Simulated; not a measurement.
Reactions of CH₅NOSeSi, SMILES `N[SiH2]C(O)=[Se]`.

Gas-phase electronic energies from the program, PBE0-D4/def2-TZVP geometries. CBS: MP2 limit from def2 TZ/QZ plus the TZ coupled-cluster correction, frozen cores. This one scheme is used for every species, atoms too. For atomizations the MP2-based limit and the directly extrapolated one differ by several kJ/mol either way, and by 10 to 25 for some Ge, Se and Sn compounds, so smaller differences from it don't rank the levels. No spin–orbit coupling; open shells (•) take unrestricted orbitals. Spin–orbit coupling would lower the free atoms: a little for C, O, Si; clearly for Se. For Se outer-core shells are correlated without core-valence functions, so the limit isn't a true one: a few kJ/mol of doubt a bond, and 10 to 20 or more in all where bonds break to atoms. Scalar relativity is left out up to krypton. One conformer a species, not always the lowest.

Question: Order these by ΔE at CCSD(T)/CBS, lowest first. (Estimate.)
A. `N[SiH2]C(O)=[Se]` + H–F → `OC(F)=[Se]` + `N[SiH3]`
B. `N[SiH2]C(O)=[Se]` → C• + 5 H• + N• + O• + Se• + Si•
C. `N[SiH2]C(O)=[Se]` → `NC(O)=[Se]` + `[SiH2]`
D. `N[SiH2]C(O)=[Se]` + NH₃ → `N[SiH2]N` + `OC=[Se]`
E. `N[SiH2]C(O)=[Se]` + `N[Si](O)(F)F` → `N[SiH2]O[Si](N)(F)F` + `OC=[Se]`
F. `N[SiH2]C(O)=[Se]` + H₂Se → `N[SiH2][SeH]` + `OC=[Se]`
G. `N[SiH2]C(O)=[Se]` → `OC=[Se]` + `N[SiH]`
H. `N[SiH2]C(O)=[Se]` + silanol → `OC(=[Se])O[SiH3]` + `N[SiH3]`

Answer: E (-1.04 eV), F (-0.45 eV), D (-0.34 eV), H (+0.17 eV), A (+0.70 eV), G (+1.91 eV), C (+2.77 eV), B (+36.07 eV).

Largest T1 diagnostic: 0.017, for `OC=[Se]`.

Wall times of runs on species here (2 to 13 atoms): PBE0-D4/def2-TZVP relaxation (16 runs), 0.76 to 92 s each on 2 to 4 threads, plus one NVIDIA H100 GPU for one of the runs; PBE0-D4/def2-TZVP vibrational analysis (14 runs), 0.9 s to 3 min each on 2 to 4 threads. They ran on various AMD EPYC and Arm Neoverse processors (where recorded). Some hosts and some GPUs were shared, so the times are rough. The program was a development build.
